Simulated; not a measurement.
Born–Oppenheimer molecular dynamics of FGe2H7S (11 atoms, charge 0, multiplicity 1). It starts at the highest image of a converged band. Of that band: Neighbouring images differ by up to 2.1 eV, so the band resolves the path poorly. A vibrational analysis at the climbing image gives one clearly imaginary mode, 1215i cm⁻¹: a first-order saddle point.

Theory: RKS BHLYP/def2-SVP.

```
ensemble                      : NVE (velocity Verlet)
time step                     : 0.5 fs
steps asked                   : 200
starting velocities drawn for : 100 K
seed                          : 2338
```

First frame:

```xyz
11
Properties=species:S:1:pos:R:3
Ge -0.367 0.114 0.020
Ge -0.057 -0.005 2.748
H -1.206 -0.145 3.752
H 0.858 -1.221 2.801
H 0.677 1.315 2.939
F 1.379 0.205 0.368
H -0.605 1.506 -0.520
H -0.396 -1.201 -0.727
S -2.946 -0.049 0.472
H -2.958 -1.388 0.567
H -1.387 -0.006 1.447
```

Task: What does the run give?

Result: The run went to its last step.

| Item | Value |
| --- | --- |
| steps done | 200 |
| time covered | 100 fs |
| mean temperature over the second half | 1665 K |
| spread of the potential energy over the second half | 16.1 meV per atom |
| mean potential energy of the second half above the start | -165.5 meV per atom |

The conserved energy stayed within 0.47 meV per atom of its start (net change -0.26 meV per atom), so the integration is sound. The kinetic energy rose, since the run started high on the potential surface and went downhill. It ends in pieces (FGe2H5 + H2S), so much of that is their flight and rotation, not heat. A run of 0.1 ps of so small a system gives no equilibrium averages. The orbitals stay closed-shell, which can raise the energy where a bond breaks towards radicals; this wasn't checked here.

Task: What happens to the structure?

Result: Between its relaxed ends the band would form Ge1–S9, Ge2–H11 and break Ge1–Ge2, S9–H11. These pairs go: Ge1–S9 2.62 → 4.36 Å, Ge2–H11 1.86 → 3.37 Å, Ge1–Ge2 2.75 → 2.52 Å, S9–H11 1.84 → 1.38 Å. In the last frame they stand as before the step (other bonds may differ from the relaxed reactants and products). Also parted: Ge1–H11 1.76 → 3.12 Å. It ends as FGe2H5 + H2S. Pairs count as bonded within 1.25 times the sum of covalent radii (0.12 Å more for H–H). This is one draw of velocities; another would differ in detail.

Task: How do temperature and energy run in time?

Result: 
```csv
time (fs),T (K),potential energy less start (eV),conserved less start (meV/atom)
0,100,0.000,0.00
5,69,0.037,0.03
10,70,0.035,0.05
15,282,-0.211,0.06
20,409,-0.356,0.31
25,789,-0.801,0.04
30,1340,-1.445,-0.20
35,1510,-1.643,-0.22
40,1198,-1.275,0.12
45,1621,-1.771,-0.14
50,1613,-1.761,-0.08
55,1626,-1.776,-0.07
60,1707,-1.871,-0.12
65,1404,-1.516,0.11
70,1693,-1.856,-0.22
75,1667,-1.825,-0.16
80,1594,-1.738,0.01
85,1772,-1.943,0.16
90,1636,-1.786,0.07
95,1915,-2.115,-0.33
100,1806,-1.988,-0.26
```

Run time: 12 min on 4 threads of Intel(R) Xeon(R) Platinum 8259CL CPU @ 2.50GHz (Skylake/Cascade Lake), with other jobs on the host, peak memory 0.41 GiB.
